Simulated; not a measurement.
Start from `B[SiH](F)CC` and change one atom or group to get `B[SiH](F)CC=N`.

PBE0-D4/def2-TZVP geometries, multiplicity 1. Each molecule was computed in one conformer, which needn't be the lowest.

| property | `B[SiH](F)CC` |
| --- | --- |
| LUMO energy (PBE0/def2-TZVPP) / eV | -2.53 |
| size of the dipole moment (ωB97M-V/def2-TZVPP) / D | 1.66 |
| HOMO–LUMO gap (ωB97M-V/def2-TZVPP) / eV | 9.62 |
| HOMO energy (B3LYP/def2-TZVPP) / eV | -7.83 |
| HOMO energy (PBE/def2-TZVPP) / eV | -6.75 |
| LUMO energy (PBE/def2-TZVPP) / eV | -3.52 |

Give the same properties after the change, and the shifts. (Estimate.)

The program gave:
```
                                          property  `B[SiH](F)CC=N`  shift
                LUMO energy (PBE0/def2-TZVPP) / eV            -2.74  -0.21
size of the dipole moment (ωB97M-V/def2-TZVPP) / D             1.34  -0.32
           HOMO–LUMO gap (ωB97M-V/def2-TZVPP) / eV             9.20  -0.42
               HOMO energy (B3LYP/def2-TZVPP) / eV            -7.41   0.42
                 HOMO energy (PBE/def2-TZVPP) / eV            -6.16   0.59
                 LUMO energy (PBE/def2-TZVPP) / eV            -3.73  -0.21
```

With PBE0 the HOMO rises by 0.39 eV and the LUMO falls by 0.21 eV, so the gap narrows by about 0.60 eV. PBE moves the HOMO by 0.59 eV and ωB97M-V by 0.23 eV. Dipoles are sizes alone; their direction can turn.

B3LYP here is the variant with VWN-RPA as its local correlation; programs differ in this.

Wall-clock times of runs on species here (13 atoms): PBE0-D4/def2-TZVPP single point (2 runs), 2.7 to 3.3 s each; wB97M-V/def2-TZVPP single point (2 runs), 11 to 14 s each; PBE0-D4/def2-TZVP relaxation (2 runs), 27 to 51 s each. They ran on 4 threads of Arm Neoverse V2. The hosts were shared, so the times are rough. The program was a development build.
